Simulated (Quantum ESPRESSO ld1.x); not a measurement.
Results of a calculation; reference values are marked as such.
All-electron atom: Fr VI in [Hg] 6p2.

Code: ld1.x of Quantum ESPRESSO 7.5. Model: scalar-relativistic Kohn-Sham, revPBE, spin-unpolarised, spherical densities, point nucleus.

Energy parts (eV):
| part | energy |
|---|---|
| total | -659970.6 |
| kinetic | 760540.6 |
| electron-nucleus | -1654039.2 |
| Hartree | 245136.7 |
| exchange-correlation | -11608.7 |

Orbitals (lengths in bohr, moments of r in powers of bohr):
| orbital | occ. | eigenvalue (eV) | <r> |
|---|---|---|---|
| 1s | 2 | -101478 | 0.01479 |
| 2s | 2 | -18608.6 | 0.06218 |
| 2p | 6 | -15729.8 | 0.05719 |
| 3s | 2 | -4631.23 | 0.1604 |
| 3p | 6 | -3820.30 | 0.1635 |
| 3d | 10 | -3058.21 | 0.1484 |
| 4s | 2 | -1161.70 | 0.3500 |
| 4p | 6 | -896.397 | 0.3750 |
| 4d | 10 | -609.658 | 0.3913 |
| 4f | 14 | -298.413 | 0.3970 |
| 5s | 2 | -275.544 | 0.7491 |
| 5p | 6 | -197.161 | 0.8458 |
| 5d | 10 | -110.753 | 1.022 |
| 6s | 2 | -77.6906 | 1.651 |
| 6p | 2 | -58.1925 | 1.952 |

The highest occupied level is 6p at -58.192 eV. For comparison, the ionisation energy in NIST's Atomic Spectra Database is 67 eV (theoretical). In exact Kohn-Sham theory the highest level is minus the ionisation energy, but local and semilocal functionals leave it too shallow, through self-interaction and a potential that decays too fast; potentials with the right tail come closer.

Beside tabulated values, note that spin-unpolarised runs miss the spin-polarisation part of the exchange energy of open shells, and scalar-relativistic runs lack spin-orbit coupling.

The calculation behind this took 0.83 s of wall time on one thread (processor not recorded).
